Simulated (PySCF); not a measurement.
PySCF input for GeH4O2S2, SMILES [OH][Ge]([OH])([SH])[SH], PBE/def2-TZVP. Geometry: PBE0-D3(BJ)/def2-SVP. The structure was generated by enumeration, and PubChem lists no compound with its InChIKey, so it may never have been made. Other conformers were not sampled.

```python
import numpy as np
from pyscf import gto, scf, dft, lo
from pyscf.data import radii
from pyscf.prop.polarizability import rks as pol

mol = gto.M(
    atom='''
    O     0.30592710   -1.43384866   -1.22762781
    Ge   -0.00000000   -0.00000000   -0.23440762
    O    -0.30592709    1.43384867   -1.22762780
    S    -1.86540786   -0.16101299    0.93036403
    S     1.86540786    0.16101299    0.93036404
    H    -0.50497419   -1.78049138   -1.61898897
    H     0.50497419    1.78049139   -1.61898895
    H    -2.36774156    0.92727827    0.30470874
    H     2.36774155   -0.92727827    0.30470874
    ''',
    basis='def2-TZVP',
    charge=0,
    spin=0,
    symmetry=True,
    max_memory=1600,
    verbose=4,
)
mf = dft.RKS(mol, xc='pbe').density_fit(auxbasis='def2-universal-jkfit')
mf.grids.level = 3
mf.conv_tol = 1e-10
mf.max_cycle = 100
mf.kernel()
mf.analyze()

# [left out here: the lines that compute and print the populations, bond orders and multipoles]
```

Program output:

```
[...]
MO #145 (B #71), energy= 2.14950586974364 occ= 0
MO #146 (A #75), energy= 2.16620810643711 occ= 0
MO #147 (A #76), energy= 2.25388484999224 occ= 0
MO #148 (B #72), energy= 2.25795044676686 occ= 0
MO #149 (B #73), energy= 2.30803318845636 occ= 0
MO #150 (A #77), energy= 2.35311188915745 occ= 0
MO #151 (B #74), energy= 2.38532091085679 occ= 0
MO #152 (A #78), energy= 2.48172974719663 occ= 0
MO #153 (B #75), energy= 2.50085979598104 occ= 0
MO #154 (A #79), energy= 2.5388776884213 occ= 0
MO #155 (A #80), energy= 2.5662021181475 occ= 0
MO #156 (B #76), energy= 2.58968077247692 occ= 0
MO #157 (B #77), energy= 2.62667396683411 occ= 0
MO #158 (A #81), energy= 2.65839714221016 occ= 0
MO #159 (B #78), energy= 2.75751955964574 occ= 0
MO #160 (A #82), energy= 2.76952449848538 occ= 0
MO #161 (B #79), energy= 2.82127916122015 occ= 0
MO #162 (A #83), energy= 2.82731767440717 occ= 0
MO #163 (A #84), energy= 2.84938608663473 occ= 0
MO #164 (B #80), energy= 2.86885017820325 occ= 0
MO #165 (B #81), energy= 2.90019705041976 occ= 0
MO #166 (A #85), energy= 2.94396280762137 occ= 0
MO #167 (A #86), energy= 3.19606807878729 occ= 0
MO #168 (B #82), energy= 3.33857547408517 occ= 0
MO #169 (A #87), energy= 3.67190629260319 occ= 0
MO #170 (B #83), energy= 3.71589541275767 occ= 0
MO #171 (B #84), energy= 4.53377577824173 occ= 0
MO #172 (A #88), energy= 4.61305734700738 occ= 0
MO #173 (B #85), energy= 4.71405654181761 occ= 0
MO #174 (A #89), energy= 4.98475965443021 occ= 0
MO #175 (B #86), energy= 5.020484904608 occ= 0
MO #176 (A #90), energy= 5.02231436352183 occ= 0
MO #177 (B #87), energy= 5.02763105876456 occ= 0
MO #178 (A #91), energy= 5.04941551749769 occ= 0
MO #179 (B #88), energy= 5.11388073836093 occ= 0
MO #180 (A #92), energy= 5.12946396460477 occ= 0
MO #181 (B #89), energy= 5.19602494567076 occ= 0
MO #182 (A #93), energy= 5.26658053358154 occ= 0
MO #183 (B #90), energy= 5.27719509565458 occ= 0
MO #184 (A #94), energy= 5.33609877957772 occ= 0
MO #185 (B #91), energy= 5.35558442869998 occ= 0
MO #186 (A #95), energy= 5.72321220906551 occ= 0
MO #187 (B #92), energy= 6.0420516233138 occ= 0
MO #188 (A #96), energy= 6.0443852858058 occ= 0
MO #189 (A #97), energy= 6.2261902749441 occ= 0
MO #190 (B #93), energy= 6.23339844893293 occ= 0
MO #191 (B #94), energy= 6.37717208885687 occ= 0
MO #192 (A #98), energy= 6.37854725275745 occ= 0
MO #193 (A #99), energy= 6.43412622750307 occ= 0
MO #194 (B #95), energy= 6.44439107844899 occ= 0
MO #195 (B #96), energy= 6.73389871641805 occ= 0
MO #196 (A #100), energy= 6.84015575740551 occ= 0
MO #197 (B #97), energy= 6.86554450836449 occ= 0
MO #198 (A #101), energy= 6.86683562294918 occ= 0
MO #199 (A #102), energy= 8.67425219774118 occ= 0
MO #200 (B #98), energy= 8.67824642754271 occ= 0
MO #201 (B #99), energy= 8.74273196692415 occ= 0
MO #202 (A #103), energy= 8.76928363415607 occ= 0
MO #203 (B #100), energy= 8.97324568712751 occ= 0
MO #204 (A #104), energy= 8.97379151257376 occ= 0
MO #205 (A #105), energy= 18.6312189944421 occ= 0
MO #206 (B #101), energy= 18.6382243403755 occ= 0
MO #207 (A #106), energy= 43.1473179571216 occ= 0
MO #208 (B #102), energy= 43.2456805962437 occ= 0
 ** Mulliken pop on meta-lowdin orthogonal AOs  **
 ** Mulliken pop  **
pop of  0 O 1s            1.99993
pop of  0 O 2s            1.68112
pop of  0 O 3s            0.00409
pop of  0 O 4s            0.00092
pop of  0 O 5s            0.00010
pop of  0 O 2px           1.61670
pop of  0 O 2py           1.65419
pop of  0 O 2pz           1.72614
pop of  0 O 3px           0.00316
pop of  0 O 3py           0.00473
pop of  0 O 3pz           0.00524
pop of  0 O 4px           0.00041
pop of  0 O 4py           0.00051
pop of  0 O 4pz           0.00023
pop of  0 O 3dxy          0.00204
pop of  0 O 3dyz          0.00168
pop of  0 O 3dz^2         0.00121
pop of  0 O 3dxz          0.00231
pop of  0 O 3dx2-y2       0.00308
pop of  0 O 4dxy          0.00014
pop of  0 O 4dyz          0.00030
pop of  0 O 4dz^2         0.00014
pop of  0 O 4dxz          0.00014
pop of  0 O 4dx2-y2       0.00025
pop of  0 O 4f-3          0.00015
pop of  0 O 4f-2          0.00023
pop of  0 O 4f-1          0.00012
pop of  0 O 4f+0          0.00013
pop of  0 O 4f+1          0.00004
pop of  0 O 4f+2          0.00024
pop of  0 O 4f+3          0.00001
pop of  1 Ge 1s           1.99998
pop of  1 Ge 2s           1.99964
pop of  1 Ge 3s           1.99890
pop of  1 Ge 4s           1.03109
pop of  1 Ge 5s           0.00714
pop of  1 Ge 6s           0.00110
pop of  1 Ge 2px          1.99995
pop of  1 Ge 2py          1.99995
pop of  1 Ge 2pz          1.99995
pop of  1 Ge 3px          1.99976
pop of  1 Ge 3py          1.99977
pop of  1 Ge 3pz          1.99977
pop of  1 Ge 4px          0.67153
pop of  1 Ge 4py          0.54194
pop of  1 Ge 4pz          0.62836
pop of  1 Ge 5px          0.01272
pop of  1 Ge 5py          0.01051
pop of  1 Ge 5pz          0.01254
pop of  1 Ge 6px          0.00027
pop of  1 Ge 6py          0.00017
pop of  1 Ge 6pz          0.00027
pop of  1 Ge 3dxy         1.99907
pop of  1 Ge 3dyz         1.99881
pop of  1 Ge 3dz^2        1.99923
pop of  1 Ge 3dxz         1.99901
pop of  1 Ge 3dx2-y2      1.99893
pop of  1 Ge 4dxy         0.00554
pop of  1 Ge 4dyz         0.00536
pop of  1 Ge 4dz^2        0.00813
pop of  1 Ge 4dxz         0.00670
pop of  1 Ge 4dx2-y2      0.00767
pop of  1 Ge 5dxy         0.00333
pop of  1 Ge 5dyz         0.00099
pop of  1 Ge 5dz^2        0.00470
pop of  1 Ge 5dxz         0.00260
pop of  1 Ge 5dx2-y2      0.00240
pop of  1 Ge 6dxy         0.00091
pop of  1 Ge 6dyz         0.00069
pop of  1 Ge 6dz^2        0.00029
pop of  1 Ge 6dxz         0.00086
pop of  1 Ge 6dx2-y2      0.00052
pop of  1 Ge 4f-3         0.00103
pop of  1 Ge 4f-2         0.00107
pop of  1 Ge 4f-1         0.00151
pop of  1 Ge 4f+0         0.00026
pop of  1 Ge 4f+1         0.00093
pop of  1 Ge 4f+2         0.00227
pop of  1 Ge 4f+3         0.00087
pop of  2 O 1s            1.99993
pop of  2 O 2s            1.68112
pop of  2 O 3s            0.00409
pop of  2 O 4s            0.00092
pop of  2 O 5s            0.00010
pop of  2 O 2px           1.61670
pop of  2 O 2py           1.65419
pop of  2 O 2pz           1.72614
pop of  2 O 3px           0.00316
pop of  2 O 3py           0.00473
pop of  2 O 3pz           0.00524
pop of  2 O 4px           0.00041
pop of  2 O 4py           0.00051
pop of  2 O 4pz           0.00023
pop of  2 O 3dxy          0.00204
pop of  2 O 3dyz          0.00168
pop of  2 O 3dz^2         0.00121
pop of  2 O 3dxz          0.00231
pop of  2 O 3dx2-y2       0.00308
pop of  2 O 4dxy          0.00014
pop of  2 O 4dyz          0.00030
pop of  2 O 4dz^2         0.00014
pop of  2 O 4dxz          0.00014
pop of  2 O 4dx2-y2       0.00025
pop of  2 O 4f-3          0.00015
pop of  2 O 4f-2          0.00023
pop of  2 O 4f-1          0.00012
pop of  2 O 4f+0          0.00013
pop of  2 O 4f+1          0.00004
pop of  2 O 4f+2          0.00024
pop of  2 O 4f+3          0.00001
pop of  3 S 1s            1.99999
pop of  3 S 2s            1.99962
pop of  3 S 3s            1.73899
pop of  3 S 4s            0.00256
pop of  3 S 5s            0.00022
pop of  3 S 2px           1.99982
pop of  3 S 2py           1.99984
pop of  3 S 2pz           1.99985
pop of  3 S 3px           1.34518
pop of  3 S 3py           1.47842
pop of  3 S 3pz           1.67364
pop of  3 S 4px           0.00640
pop of  3 S 4py           0.00523
pop of  3 S 4pz           0.00191
pop of  3 S 5px           0.00038
pop of  3 S 5py           0.00027
pop of  3 S 5pz           0.00031
pop of  3 S 6px           0.00020
pop of  3 S 6py           0.00019
pop of  3 S 6pz           0.00018
pop of  3 S 3dxy          0.00331
pop of  3 S 3dyz          0.00848
pop of  3 S 3dz^2         0.00422
pop of  3 S 3dxz          0.00705
pop of  3 S 3dx2-y2       0.00560
pop of  3 S 4dxy          0.00050
pop of  3 S 4dyz          0.00019
pop of  3 S 4dz^2         0.00037
pop of  3 S 4dxz          0.00039
pop of  3 S 4dx2-y2       0.00019
pop of  3 S 4f-3          0.00006
pop of  3 S 4f-2          0.00026
pop of  3 S 4f-1          0.00017
pop of  3 S 4f+0          0.00045
pop of  3 S 4f+1          0.00020
pop of  3 S 4f+2          0.00024
pop of  3 S 4f+3          0.00045
pop of  4 S 1s            1.99999
pop of  4 S 2s            1.99962
pop of  4 S 3s            1.73899
pop of  4 S 4s            0.00256
pop of  4 S 5s            0.00022
pop of  4 S 2px           1.99982
pop of  4 S 2py           1.99984
pop of  4 S 2pz           1.99985
pop of  4 S 3px           1.34518
pop of  4 S 3py           1.47842
pop of  4 S 3pz           1.67364
pop of  4 S 4px           0.00640
pop of  4 S 4py           0.00523
pop of  4 S 4pz           0.00191
pop of  4 S 5px           0.00038
pop of  4 S 5py           0.00027
pop of  4 S 5pz           0.00031
pop of  4 S 6px           0.00020
pop of  4 S 6py           0.00019
pop of  4 S 6pz           0.00018
pop of  4 S 3dxy          0.00331
pop of  4 S 3dyz          0.00848
pop of  4 S 3dz^2         0.00422
pop of  4 S 3dxz          0.00705
pop of  4 S 3dx2-y2       0.00560
pop of  4 S 4dxy          0.00050
pop of  4 S 4dyz          0.00019
pop of  4 S 4dz^2         0.00037
pop of  4 S 4dxz          0.00039
pop of  4 S 4dx2-y2       0.00019
pop of  4 S 4f-3          0.00006
pop of  4 S 4f-2          0.00026
pop of  4 S 4f-1          0.00017
pop of  4 S 4f+0          0.00045
pop of  4 S 4f+1          0.00020
pop of  4 S 4f+2          0.00024
pop of  4 S 4f+3          0.00045
pop of  5 H 1s            0.63566
pop of  5 H 2s            0.00745
pop of  5 H 3s            0.00606
pop of  5 H 2px           0.00107
pop of  5 H 2py           0.00136
pop of  5 H 2pz           0.00148
pop of  6 H 1s            0.63566
pop of  6 H 2s            0.00745
pop of  6 H 3s            0.00606
pop of  6 H 2px           0.00107
pop of  6 H 2py           0.00136
pop of  6 H 2pz           0.00148
pop of  7 H 1s            0.85155
pop of  7 H 2s            0.00901
pop of  7 H 3s            0.00165
pop of  7 H 2px           0.00102
pop of  7 H 2py           0.00280
pop of  7 H 2pz           0.00147
pop of  8 H 1s            0.85155
pop of  8 H 2s            0.00901
pop of  8 H 3s            0.00165
pop of  8 H 2px           0.00102
pop of  8 H 2py           0.00280
pop of  8 H 2pz           0.00147
 [note: PySCF takes these on meta-Lowdin orbitals]
 ** Mulliken atomic charges  **
charge of    0O =     -0.70965
charge of    1Ge =      1.03104
charge of    2O =     -0.70965
charge of    3S =     -0.28528
charge of    4S =     -0.28528
charge of    5H =      0.34691
charge of    6H =      0.34691
charge of    7H =      0.13250
charge of    8H =      0.13250
Dipole moment(X, Y, Z, Debye): -0.00000, -0.00000, -1.24866
Mulliken charges [-0.4948  0.6784 -0.4948 -0.3432 -0.3432  0.3099  0.3099  0.1888  0.1888] spin [0. 0. 0. 0. 0. 0. 0. 0. 0.]
lowdin charges [-0.2145 -0.2193 -0.2145  0.0915  0.0915  0.1643  0.1643  0.0683  0.0683] spin [0. 0. 0. 0. 0. 0. 0. 0. 0.]
meta_lowdin charges [-0.7097  1.031  -0.7097 -0.2853 -0.2853  0.3469  0.3469  0.1325  0.1325] spin [0. 0. 0. 0. 0. 0. 0. 0. 0.]
IAO charges [-0.7433  1.0792 -0.7433 -0.2914 -0.2914  0.3659  0.3659  0.1293  0.1293] spin [0. 0. 0. 0. 0. 0. 0. 0. 0.]
bond order O1-Ge2: Mayer 1.099, Wiberg (Lowdin) 1.500
bond order Ge2-O3: Mayer 1.099, Wiberg (Lowdin) 1.500
bond order Ge2-S4: Mayer 1.055, Wiberg (Lowdin) 1.543
bond order Ge2-S5: Mayer 1.055, Wiberg (Lowdin) 1.543
bond order O1-H6: Mayer 0.883, Wiberg (Lowdin) 1.039
bond order O3-H7: Mayer 0.883, Wiberg (Lowdin) 1.039
bond order S4-H8: Mayer 0.934, Wiberg (Lowdin) 1.009
bond order S5-H9: Mayer 0.934, Wiberg (Lowdin) 1.009
dipole / D [-0.     -0.     -1.2487] traceless quadrupole (Buckingham) / D A [[ 1.832   0.9882  0.    ]
 [ 0.9882  0.9601  0.    ]
 [ 0.      0.     -2.7921]]
ESP charges [-0.6276  0.5826 -0.6276 -0.2774 -0.2774  0.4006  0.4006  0.2131  0.2131]
Isotropic polarizability 75.0318386247
Polarizability anisotropy 26.2789967731
```

The run converged.

Cost: about 80 core-seconds (a rough figure).
